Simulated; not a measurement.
Results of a calculation; reference values are marked as such.
Fm+, configuration [Rn] 5f12 7s1 (the NIST ground configuration). Level of theory: Dirac Kohn-Sham, LDA (Slater exchange, Perdew-Wang correlation), spin-unpolarised, spherical densities, point nucleus; open shells fill j = l - 1/2 first (a radial shooting solver on a logarithmic mesh with Libxc functionals).

Radial electron density D(r) = 4 pi r^2 rho(r):

r (bohr)   D(r) (e/bohr)
0.0008085          29.15
0.001105           42.05
0.001521           59.84
0.002095           82.51
0.002862           108.2
0.003941           135.0
0.005428           156.0
0.007415           163.8
0.01021            156.3
0.01406            143.1
0.01921            146.0
0.02646            174.6
0.03643            197.5
0.04977            179.1
0.06854            161.8
0.09439            191.0
0.129              175.9
0.1776             127.7
0.2446             145.7
0.3341             109.5
0.4601             55.92
0.6336             50.12
0.8726             33.59
1.192              18.88
1.642              9.043
2.261              2.962
3.089             0.8587
4.253             0.2609
5.858            0.04718
8.002           0.003036

D(r) has 4 maxima, at r = 0.00741, 0.0370, 0.105, 0.255 bohr, and minima at 0.0160, 0.0653, 0.183 bohr, inside which lie 2.12, 10.78, 30.26 electrons.

The calculation behind this took 0.25 s of wall time on one thread (processor not recorded).
